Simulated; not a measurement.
Pa19+, 72 electrons, occupied as [Xe] 4f14 5d4 (the NIST ground configuration).

All-electron calculation, scalar-relativistic Kohn-Sham, PBEsol, spin-polarised, spherical densities, finite nucleus; open shells are filled with parallel spins first (spin-orbit coupling, left out, can overturn this in heavy ions); Fermi nuclear charge, rms radius 5.6995 fm. Program: a radial shooting solver on a logarithmic mesh with Libxc functionals.

Energy parts (hartree):
total: -27061.3498
kinetic: 31660.5246
electron-nucleus: -67303.3957
Hartree: 9022.3574
exchange-correlation: -440.8361

Orbitals (lengths in bohr, moments of r in powers of bohr; r(90%) holds 90 % of the orbital's charge):
orbital  occ.  eigenvalue (hartree)      <r>  <1/r>  r(90%)
1s up       1             -4162.095  0.01388  120.2  0.0257
1s down     1             -4162.095  0.01388  120.2  0.0257
2s up       1             -787.1178  0.05828  28.33  0.0910
2s down     1             -787.0810  0.05828  28.33  0.0910
2p up       3             -659.3709  0.05413  23.82  0.0885
2p down     3             -659.3392  0.05413  23.82  0.0885
3s up       1             -208.8240   0.1503  10.46   0.221
3s down     1             -208.8064   0.1503  10.46   0.221
3p up       3             -173.2312   0.1542  9.185   0.231
3p down     3             -173.2123   0.1542  9.185   0.231
3d up       5             -141.7416   0.1402  8.535   0.217
3d down     5             -141.7130   0.1402  8.535   0.217
4s up       1             -63.41063   0.3253  4.571   0.465
4s down     1             -63.37622   0.3253  4.570   0.465
4p up       3             -51.73259   0.3495  4.037   0.505
4p down     3             -51.69923   0.3495  4.037   0.504
4d up       5             -39.78392   0.3622  3.653   0.535
4d down     5             -39.74427   0.3620  3.654   0.535
4f up       7             -27.06498   0.3578  3.317   0.554
4f down     7             -27.02146   0.3572  3.321   0.552
5s up       1             -24.40185   0.6610  2.120   0.926
5s down     1             -24.21996   0.6589  2.131   0.924
5p up       3             -20.57377   0.7274  1.876    1.02
5p down     3             -20.36551   0.7258  1.883    1.02
5d up       4             -16.35754   0.8080  1.645    1.15
5d down     0             -16.13758   0.8079  1.647    1.15

The highest occupied level is 5d up at -445.11 eV. The density falls to 0.001 e/bohr^3 at r = 1.81 bohr.

Timing: the calculation behind this took 0.25 s of wall time on one thread (processor not recorded).
